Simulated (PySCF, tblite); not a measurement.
Isomers of C6H15PS. Level: GFN2-xTB in tblite, geometry and Hessian alike; calculated harmonic values, unscaled, isolated species. Against measured fundamentals such values can be off by several per cent, at times by over 20. Modes of hydrogen on phosphorus can be 10 to 20 % off. One conformer each.

Electronic energies: PBE0/pcSseg-1 single points on the GFN2-xTB geometries (PySCF, gas phase).

```
              SMILES  electronic energy, lowest = 0 (kcal/mol)
  CC(C)[PH](=S)C(C)C                                       9.1
        CSCP(C)C(C)C                                      30.8
     CCCC[P@H](=S)CC                                       9.4
 CC[C@H](C)P(C)(C)=S                                       0.0
          CCP(CC)CSC                                      30.8
CC[P@@H](=S)C(C)(C)C                                       8.3
```

Task: How do GFN2-xTB zero-point energies change the relative energies?

Result: 
```tsv
SMILES	ZPE (kcal/mol)	of it from modes above 1550 cm⁻¹	electronic (kcal/mol)	with ZPE, lowest = 0 (kcal/mol)	lowest mode (cm⁻¹)	rings
CC[C@H](C)P(C)(C)=S	123.2	64.4	0.0	0.0	36	0
CC[P@@H](=S)C(C)(C)C	123.0	63.3	8.3	8.2	45	0
CC(C)[PH](=S)C(C)C	123.3	63.2	9.1	9.2	49	0
CCCC[P@H](=S)CC	123.6	62.8	9.4	9.8	43	0
CSCP(C)C(C)C	122.2	64.3	30.8	29.8	23	0
CCP(CC)CSC	122.8	64.2	30.8	30.4	22	0
```

The zero-point energies span 1.4 kcal/mol, from `CSCP(C)C(C)C` to `CCCC[P@H](=S)CC`. The order is unchanged.

Task: And how do the electronic energies of GFN2-xTB itself compare?

Result: `CC[C@H](C)P(C)(C)=S` 1.8; `CC[P@@H](=S)C(C)(C)C` 0.0; `CC(C)[PH](=S)C(C)C` 1.2; `CCCC[P@H](=S)CC` 2.8; `CSCP(C)C(C)C` 35.5; `CCP(CC)CSC` 35.2 kcal/mol, lowest = 0. Against the energies above, taken from the same isomer `CC[C@H](C)P(C)(C)=S`, the largest difference is 10.1 kcal/mol.

Task: What do entropy and thermal enthalpy add at 298.15 K and 1 bar (rigid rotor, harmonic oscillator, one conformer each)?

Result: 
| SMILES | point group | symmetry number | S (cal/(mol K)) | H − H(0) (kcal/mol) | ZPE + H − H(0) − TS (kcal/mol) |
| --- | --- | --- | --- | --- | --- |
| CC[C@H](C)P(C)(C)=S | C1 | 1 | 109.6 | 8.40 | 98.9 |
| CC[P@@H](=S)C(C)(C)C | C1 | 1 | 106.7 | 8.13 | 99.4 |
| CC(C)[PH](=S)C(C)C | C1 | 1 | 107.0 | 8.12 | 99.5 |
| CCCC[P@H](=S)CC | C1 | 1 | 107.4 | 7.91 | 99.5 |

Not tabulated: `CSCP(C)C(C)C` (lowest mode only 23 cm⁻¹); `CCP(CC)CSC` (lowest mode only 22 cm⁻¹).

Wall time of the runs with 23 atoms in the input, where recorded: PBE0/pcSseg-1 NMR shielding in PySCF (6 runs), 42 s to 2.3 min each. They ran on one thread of various Arm Neoverse and Intel Xeon processors (where recorded). The times give a sense of scale. Some hosts were shared with other jobs, which can slow a run.
